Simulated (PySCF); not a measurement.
A mixed set of molecules. Method: PySCF 2.14.0, density-fitted response routines, TDDFT PBE0/def2-SVPD, vertical, gas phase, core orbitals frozen in the response. Geometries: GFN2-xTB; one conformer of each isolated species. Triplets are in the Tamm–Dancoff approximation.

Question: Rank by computed lowest singlet excitation energy, highest first.
A. `CC=C(C#N)C#N`
B. `[SiH3]C1=NN=C(Cl)C=C1`
C. `CO[C@@H]1C[C@@H]1[SiH3]`
D. `[SiH3]c1cnc(Cl)cn1`
E. `FC(F)(CCCOC)F`
F. `C#Cc1cnc[nH]1`
G. `CP(C)CP`

Answer: E (7.10 eV), C (6.94 eV), G (6.05 eV), A (5.67 eV), F (5.42 eV), D (3.93 eV), B (3.41 eV).

| SMILES | S1 (eV) | gap (eV) | first f ≥ 0.01 (nm) | α (au) | HOMO (eV) | S1 mainly |
| --- | --- | --- | --- | --- | --- | --- |
| COCCCC(F)(F)F | 7.10 | 8.33 | 175 | 69.1 | -7.70 | H→L (93%) |
| CO[C@@H]1C[C@@H]1[SiH3] | 6.94 | 8.09 | 179 | 78.0 | -7.38 | H→L (94%) |
| CP(C)CP | 6.05 | 7.08 | 205 | 90.9 | -6.65 | H→L (98%) |
| CC=C(C#N)C#N | 5.67 | 5.97 | 219 | 68.6 | -8.57 | H→L (95%) |
| C#Cc1cnc[nH]1 | 5.42 | 6.00 | 229 | 71.9 | -6.58 | H→L (89%) |
| [SiH3]c1cnc(Cl)cn1 | 3.93 | 5.62 | 245 | 102.4 | -7.56 | H→L (99%) |
| [SiH3]c1ccc(Cl)nn1 | 3.41 | 5.12 | 237 | 101.3 | -7.04 | H→L (99%) |

H and L stand for HOMO and LUMO.

Mean S1 by what the SMILES shows (count): single bonds only 6.70 eV (3); an aromatic ring 4.25 eV (3).

Cost: 7 timed runs behind this (TDDFT PBE0/def2-SVPD; inputs of 11 to 18 atoms) needed 21 to 97 s of wall time each (median 62 s), on one thread of various Arm Neoverse and Intel Xeon processors (where recorded). Some hosts were shared with other jobs, which can slow a run.
